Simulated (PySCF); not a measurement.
Telling isomers of C₆H₁₄O₂Si apart by NMR

Computational details: shielding tensors at PBE0/pcSseg-1 (GIAO), structure optimised with PBE0-D3(BJ)/def2-SVP, in PySCF 2.14.0 with density-fitted response routines (gas phase, averaged over atoms made equivalent by symmetry, fast rotation or ring inversion, non-relativistic, one computed conformer).

References, each an isolated molecule treated in the same way: TMS for ¹H (31.27 ppm) and ¹³C (184.41 ppm). Where no couplings were computed, multiplicities follow the n + 1 count of equivalent neighbours, and m marks all less simple cases (inequivalent or close neighbours, rings, F or P nearby). Shifts are as computed. Against solution values, carbons near 30 ppm lie about +2 ppm off and those near 130 ppm about +5 ppm. Of 1313 compounds with measured shifts, 239 miss one by over three times the rms of a fit or turn the order of signals round; such compounds aren't used in these exercises.

(1) Tabulate the signals of `CO[SiH](OC)C1CCC1`, `CC(C)(C)CC(=O)O[SiH3]` and their relative energies.

(2) What is the quickest way to tell CO[SiH](OC)C1CCC1 from CC(C)(C)CC(=O)O[SiH3]?

Answers

(1) 
```json
{"SMILES": "CO[SiH](OC)C1CCC1", "carbon types": "1×CH 3×CH2 2×CH3", "δC": "51.2, 25.3, 23.2, 21.3", "δH": "4.64 (d, 1H), 3.58 (s, 6H), 2.22 (m, 2H), 2.14 (m, 1H), 1.77 (m, 1H), 1.61 (m, 1H), 1.60 (m, 2H)", "E rel. (kcal/mol)": "12.7"}
{"SMILES": "CC(C)(C)CC(=O)O[SiH3]", "carbon types": "2×C 1×CH2 3×CH3", "δC": "180.9, 50.0, 32.2, 31.1", "δH": "4.75 (s, 3H), 2.07 (s, 2H), 1.04 (s, 9H)", "E rel. (kcal/mol)": "0.0"}
```

Energies are electronic energies at PBE0/pcSseg-1 on these geometries, without zero-point or thermal terms, each for the one conformer computed, which needn't be the lowest.

(2) Both give the same number of carbon signals, but DEPT or the intensities differ. The first has an sp3 CH bonded to Si at 21.3 ppm, the second a carbonyl carbon (C) at 180.9 ppm. Their most deshielded carbons lie at 51.2 and 180.9 ppm.

Of two timed runs behind this (PBE0/pcSseg-1 NMR shielding; inputs of 23 atoms), the shorter took 47 s of wall time and the longer 57 s, on one thread of Arm Neoverse V1 or Arm Neoverse V2. The hosts were shared with other jobs.
